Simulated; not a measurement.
Total energies of Ru(C5H4vinyl)2 (C14H14Ru) from the program at r2SCAN-D4/def2-SVP, gas phase (1 Eh = 27.2114 eV = 2625.5 kJ/mol). The reference geometry is relaxed at PBE0-D4/def2-SVP.

```xyz
29

Ru   -0.0496    0.1182    0.1590
C    -0.3643    1.7927   -1.1967
C    -1.6462    2.1357   -1.8063
C    -1.9891    1.9291   -3.0832
C     0.0996    2.2769    0.0756
C     1.3949    1.7316    0.3225
C     1.7405    0.8981   -0.7862
C     0.6593    0.9301   -1.7185
H    -2.3661    2.6117   -1.1304
H    -2.9758    2.2153   -3.4543
H    -1.3004    1.4722   -3.8001
H    -0.4436    2.9640    0.7234
H     2.0134    1.9196    1.1988
H     2.6645    0.3323   -0.8967
H     0.6189    0.3940   -2.6652
C     0.2703   -1.5710    1.4956
C     1.5333   -1.8716    2.1642
C     2.3803   -2.8548    1.8379
C    -0.7609   -0.7197    2.0249
C    -1.8400   -0.6819    1.0919
C    -1.4842   -1.4983   -0.0262
C    -0.1862   -2.0416    0.2172
H     1.7741   -1.2185    3.0111
H     3.3086   -3.0054    2.3934
H     2.1770   -3.5422    1.0114
H    -0.7252   -0.2129    2.9885
H    -2.7719   -0.1314    1.2114
H    -2.0943   -1.6700   -0.9119
H     0.3630   -2.7024   -0.4514
```

```csv
state,geometry,energy (Eh)
charge 0 singlet,reference,-636.17451
charge 1 doublet,reference,-635.91429
charge 0 triplet,relaxed at PBE0-D4/def2-SVP,-636.09757
free Ru atom (quintet),–,-94.81412
free C atom (triplet),–,-37.78739
free H atom (doublet),–,-0.49921
```

In the def2 sets Ru takes a core potential; there is no spin–orbit coupling.

Problem. Work out the vertical ionisation energy to the doublet.

Solution. E(charge 1 doublet) − E(charge 0 singlet) = -635.91429 − (-636.17451) = 0.26022 Eh = 7.08 eV. For comparison, −ε of the highest occupied level is 4.93 eV at this level, 2.15 eV less.

Problem. Which of the charge 0 states is lowest, and how far above it are the others?

Solution. The singlet. triplet: -636.09757 − (-636.17451) = 0.07694 Eh = 202.0 kJ/mol. A quintet, which d6 allows, wasn't run and may lie lower.

Problem. What is the binding energy per atom against free atoms?

Solution. Atoms: 1 × (-94.81412) + 14 × (-37.78739) + 14 × (-0.49921) = -630.82652 Eh. Binding: -630.82652 − (-636.17451) = 5.34799 Eh = 145.53 eV, or 5.02 eV for each of 29 atoms (no zero-point energy, no counterpoise term).

The restricted singlet is unstable towards broken spin symmetry in Hartree–Fock (as tested in another run); at r2SCAN-D4/def2-SVP this wasn't settled.

Timing: 3 timed runs behind this (r2SCAN-D4/def2-SVP single point; inputs of 29 atoms) took 18 to 59 s of wall time each, on 4 threads of Arm Neoverse V2. Launch command: `dft run in.yaml --threads 4 --pin off --events-out ev --progress --plain --max-ram 6963MiB`. The hosts were shared with other jobs. The program was a development build.
